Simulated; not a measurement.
```yaml
crystal:
  periodic: [false, false, false]
  atoms:
    - {symbol: C, position_ang: [-2.800547, 1.362458, 1.374200]}
    - {symbol: Zn, position_ang: [-1.028014, 0.500102, 0.506496]}
    - {symbol: N, position_ang: [0.673667, -0.327560, -0.329472]}
    - {symbol: Si, position_ang: [0.957523, -0.091297, -2.217777]}
    - {symbol: Si, position_ang: [1.873774, -1.285638, 0.829823]}
    - {symbol: H, position_ang: [-3.485373, 1.889016, 0.508592]}
    - {symbol: H, position_ang: [-2.505377, 2.212641, 2.201879]}
    - {symbol: H, position_ang: [-3.471911, 0.502351, 1.925999]}
    - {symbol: H, position_ang: [1.028957, -1.543358, -3.039737]}
    - {symbol: H, position_ang: [2.368565, 0.736345, -2.554502]}
    - {symbol: H, position_ang: [-0.318684, 0.791514, -2.840951]}
    - {symbol: H, position_ang: [1.240740, -1.273519, 2.377588]}
    - {symbol: H, position_ang: [3.393328, -0.595268, 0.891148]}
    - {symbol: H, position_ang: [2.073363, -2.877789, 0.366703]}
basis:
  gaussian: {orbitals: pcseg-2}
hamiltonian: {xc: {name: HF}}
correlation: {method: mp2, frozen_orbitals: {C: 0}}
```

```sh
$ dft run in.yaml --threads 2 --pin off --events-out ev --progress --plain --max-ram 22528MiB --backend cuda --devices 0, --max-vram 18GiB
```

Shortened log:

```
Functional definition: HF
Error: "frozen_orbitals" has no count for Zn
```

(1) What is wrong with this run?

## Answers

(1) Frozen orbitals are typed for one element alone, and the program wants a count for each. The input was rejected before any iteration.
